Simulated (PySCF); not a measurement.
## Excitation energy of Ac⁺ by level of theory

Ac⁺ [Rn] 7s2 (1S) → Ac⁺ [Rn] 5f1 7s1 (3F), as a difference of total energies. Calculation: PySCF 2.14, in cc-pVDZ-X2C (9s8p6d4f1g, 100 functions); scalar relativity by spin-free X2C-1e. Correlated levels: valence: [Xe] 4f14 5d10 frozen. The calculations carry no spin-orbit coupling.

```json
{"method": "UHF", "excitation energy (eV)": "4.856"}
{"method": "MP2 (valence)", "excitation energy (eV)": "4.891"}
{"method": "SCS-MP2 (valence)", "excitation energy (eV)": "5.004"}
{"method": "CCSD (valence)", "excitation energy (eV)": "4.748"}
{"method": "CCSD(T) (valence)", "excitation energy (eV)": "4.609"}
```

**Question.** How much does correlation contribute at CCSD(T) (valence)?

**Answer.** 4.609 − (4.856) = -0.247 eV, measured against UHF.

A first-order spin-orbit estimate (lowest level to lowest level, LS coupling) adds -0.230 eV.

The basis was made for the ground configuration and has no added diffuse functions, so the excitation energy can come out too high.

The coupled-cluster amplitudes are large for the upper state (T1 above 0.03 or a double amplitude above 0.15), so a single reference is strained.
